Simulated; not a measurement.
Reaction (ligand exchange at the Al–Cl bond): `[AlH2][Cl]` + `CB(N)F` → `CB(F)[NH][AlH2]` + HCl

Gas-phase electronic energies from the program, PBE0-D4/def2-TZVP geometries. CBS: MP2 limit from def2 TZ/QZ plus the TZ coupled-cluster correction, frozen cores. This one scheme is used for every species. Functionals use def2-TZVPP. HSE06 is defined as in plane-wave codes. One conformer a species, not always the lowest. Close contacts that the SMILES don't draw, and that count in the energies: Al···F 2.01 Å in `CB(F)[NH][AlH2]`.

Q: Is it downhill or uphill in electronic energy at CCSD(T)/CBS, and by how much? (Best estimate.)

A: the program gave: Uphill: ΔE = +17.4 kcal/mol.

Q: What do these levels give: BLYP-D4, B97M-V, CAM-B3LYP-D4, PBE0, r2SCAN0, HSE06, HF/def2-SVP, CCSD(T)/def2-SVP, MP2/def2-TZVPP, SCS-MP2/def2-TZVPP, SCS-MP2/def2-QZVPP, MP2/CBS(def2)? (Best estimate.)

A: the program gave: BLYP-D4 18.9, B97M-V 18.5, CAM-B3LYP-D4 18.7, PBE0 19.8, r2SCAN0 19.1, HSE06 19.9, HF/def2-SVP 23.5, CCSD(T)/def2-SVP 16.7, MP2/def2-TZVPP 17.6, SCS-MP2/def2-TZVPP 17.8, SCS-MP2/def2-QZVPP 17.9, MP2/CBS(def2) 17.9 kcal/mol.

Largest T1 diagnostic among the species: 0.012.

Leaving LDA and LC-ωPBE aside and taking each functional with its dispersion term where it has one, the values, not all of them listed here, spread over 2.0 kcal/mol, from ωB97M-V to BHLYP-D4. LDA lies −3.2 kcal/mol from PBE without D4. In def2-TZVPP, CCSD(T) changes the Hartree–Fock value by −6.8 kcal/mol (the triples alone add −0.9 kcal/mol) and MP2 changes it by −6.3 kcal/mol. The D4 term adds −1.3 kcal/mol with B3LYP and −0.8 kcal/mol with PBE0; it sums over pairs of atoms, weighted by their polarisabilities, and B3LYP, whose exchange is more repulsive, gets the larger term.

B3LYP here is the variant with VWN-RPA as its local correlation; programs differ in this.

Wall times of runs on species here (2 to 11 atoms): BLYP-D4/def2-TZVPP single point (4 runs), 0.2 to 2.1 s each; BHLYP-D4/def2-TZVPP single point (4 runs), 0.25 to 2.9 s each; CCSD(T)/def2-SVP single point (4 runs), 0.1 to 4 s each; CCSD(T)/def2-QZVPP single point (2 runs), 0.95 to 4.3 s each; wB97M-V/def2-TZVPP single point (4 runs), 0.8 to 9.5 s each; PBE0-D4/def2-TZVP vibrational analysis (4 runs), 1.5 s to 1.7 min each. They ran on 2 to 4 threads of various AMD EPYC and Arm Neoverse processors (where recorded). Some hosts were shared, so the times are rough. The program was a development build.
